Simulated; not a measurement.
A set of 12 reactions (substitution), with CCSD(T)/CBS values in kJ/mol:

```csv
reaction,ΔE
`[NH2][In]([OH])[C](=O)O` + CH₃SH → `CSC(=O)O` + `[NH2][InH][OH]`,-3.9
`CO[SiH](O)O` + `F[SiH](S)S` → `CS[SiH](F)S` + `O[SiH](O)O`,-48.5
`FCc1ccccc1` + `CCO` → `CCOCF` + `c1ccccc1`,4.0
`BCSCF` + `CSS` → `CSSCF` + `BCS`,-0.9
`F[C](F)(F)[GeH3]` + H₂Te → `FC(F)(F)[TeH]` + GeH₄,22.4
`CB(C=S)CCl` + `[SiH3][TeH]` → `[SiH3][Te]CCl` + `CBC=S`,53.8
`BC[SiH2]O` + `[OH][AlH][Cl]` → `BC[O][AlH][Cl]` + `O[SiH3]`,126.6
`C[CH](C)[Ge][NH2]` + `BO` → `BOC` + `C[CH2][Ge][NH2]`,48.1
`C=CC(=C)Cl` + `CC[SeH]` → `C=C[Se]CC` + `C=CCl`,25.8
`C#CCOCC` + H₂Te → `C#CC[TeH]` + `CCO`,-44.2
`C[Si](C)(F)F` + `O[SiH2]CS` → `CO[SiH2]CS` + `C[SiH](F)F`,113.6
`N=CC(O)=C[SiH3]` + `N=CF` → `N=CN=CF` + `O/C=C/[SiH3]`,13.4
```

Calculated with an electronic-structure code (gas phase, PBE0-D4/def2-TZVP geometries, no zero-point term in ΔE). CCSD(T)/CBS is the MP2 limit (def2-TZVPP, def2-QZVPP) plus CCSD(T) − MP2 in def2-TZVPP, frozen cores. This one scheme is used for every species. DFT in def2-TZVPP. B3LYP here is the variant with VWN-RPA as its local correlation; programs differ in this. def2 core potentials past Kr. For Ge, In, Se, Te outer-core shells are correlated without core-valence functions, which leaves a few kJ/mol of doubt a bond. Scalar relativity is left out up to krypton. Each species was taken in one conformer, which may not be the lowest.

Problem. Give the mean, mean absolute and largest difference (level minus CCSD(T)/CBS, kJ/mol) for: PBE-D4, r2SCAN-D4, ωB97X-V, ωB97M-V, B2PLYP, PBE0, B3LYP, HF/def2-TZVPP, SCS-MP2/def2-TZVPP, CCSD/def2-TZVPP, CCSD(T)/def2-TZVPP, SCS-MP2/def2-QZVPP, MP2/CBS(def2), CCSD/CBS(def2). (An estimate is asked.)

Solution. The program gave:
```tsv
level	mean	mean absolute	largest
PBE-D4	-2.6	3.2	-6.6
r2SCAN-D4	-1.1	4.0	-12.7
ωB97X-V	-1.0	5.9	13.4
ωB97M-V	0.2	3.6	10.0
B2PLYP	-1.4	4.0	-9.0
PBE0	-1.2	3.6	-7.9
B3LYP	-2.5	6.5	-16.3
HF/def2-TZVPP	-1.0	13.7	20.4
SCS-MP2/def2-TZVPP	-0.5	2.4	-6.8
CCSD/def2-TZVPP	1.6	4.6	10.5
CCSD(T)/def2-TZVPP	1.1	3.2	7.4
SCS-MP2/def2-QZVPP	-1.1	1.3	-4.8
MP2/CBS(def2)	-0.4	4.8	-10.7
CCSD/CBS(def2)	0.4	1.6	3.8
```

The largest T1 diagnostic in the set is 0.019, for `CBC=S` (customary mark 0.02).

CCSD(T)/CBS is a level of theory with its own doubt, and the functionals carry their triple-zeta basis error, so these figures describe this set and don't rank the functionals.

Wall-clock times of runs on species here (3 to 15 atoms): PBE-D4/def2-TZVPP single point (46 runs), 0.3 to 6 s each on 2 to 8 threads, plus one NVIDIA H100 GPU for one of the runs; wB97X-V/def2-TZVPP single point (46 runs), 0.75 to 26 s each on 2 to 8 threads, plus one NVIDIA H100 GPU for one of the runs; PBE0-D4/def2-TZVP relaxation (46 runs), 1.4 s to 3.1 min each on 2 to 8 threads, plus one NVIDIA H100 GPU for 2 of the runs; PBE0-D4/def2-TZVP vibrational analysis (40 runs), 1.5 s to 10 min each on 2 to 8 threads, plus one NVIDIA H100 GPU for one of the runs. They ran on various AMD EPYC, Arm Neoverse and Intel Xeon processors (where recorded). Some hosts and some GPUs were shared with other jobs. The program was a development build.
